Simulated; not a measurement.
C3H12FN3Ti (`C[NH][Ti]([F])([NH]C)[NH]C`) at its PBE0-D4/def2-TZVP geometry, where that method's forces vanish. Total charge 0; spin multiplicity 1.

```xyz
20

C     1.6454   -1.1361   -1.6947
N     0.3671   -0.7535   -1.1390
Ti    0.1174   -0.2192    0.6472
F     1.0124   -1.2699    1.7958
N     0.6721    1.5735    0.7665
C     0.9939    2.5781   -0.2189
N    -1.7386   -0.2569    0.9462
C    -2.4803   -1.4740    1.1873
H     1.6651   -2.1838   -2.0182
H     2.4321   -1.0195   -0.9431
H     1.9268   -0.5122   -2.5524
H    -0.3983   -0.8772   -1.7864
H     0.8822    1.8929    1.7074
H     0.8031    2.1813   -1.2171
H     0.3828    3.4817   -0.0995
H     2.0473    2.8821   -0.1758
H    -2.3033    0.5748    1.0418
H    -3.2806   -1.6223    0.4511
H    -1.8153   -2.3400    1.1151
H    -2.9312   -1.4999    2.1867
```

**Question.** What forces (eV/Å) does ωB97M-V/def2-TZVPP give on these atoms? (An estimate is asked.)

**Answer.** The program gave:
```
C1   0.351 -0.106 -0.185
N2  -0.273  0.037  0.079
Ti3 -0.087  0.086 -0.100
F4   0.051 -0.068  0.067
N5  -0.018 -0.186  0.272
C6   0.086  0.308 -0.275
N7   0.105  0.265 -0.007
C8  -0.234 -0.330  0.059
H9  -0.002  0.102  0.033
H10 -0.054 -0.006 -0.046
H11 -0.023 -0.059  0.085
H12  0.020  0.010  0.023
H13 -0.008 -0.010 -0.032
H14  0.016  0.034  0.070
H15  0.059 -0.091 -0.017
H16 -0.100 -0.034 -0.003
H17  0.026 -0.025 -0.007
H18  0.081  0.009  0.073
H19 -0.041  0.060  0.004
H20  0.046  0.004 -0.095
```

Wall-clock times of runs on this molecule (20 atoms): PBE0-D4/def2-TZVPP single point, 2.4 s; B97M-V/def2-TZVPP single point, 3.3 s; wB97M-V/def2-TZVPP single point, 4.1 s; PBE0-D4/def2-TZVP relaxation, 14 s. They ran on one NVIDIA H100 GPU, with 4 threads of AMD EPYC 7R13. The hosts and some GPUs were shared, and the program was a development build.
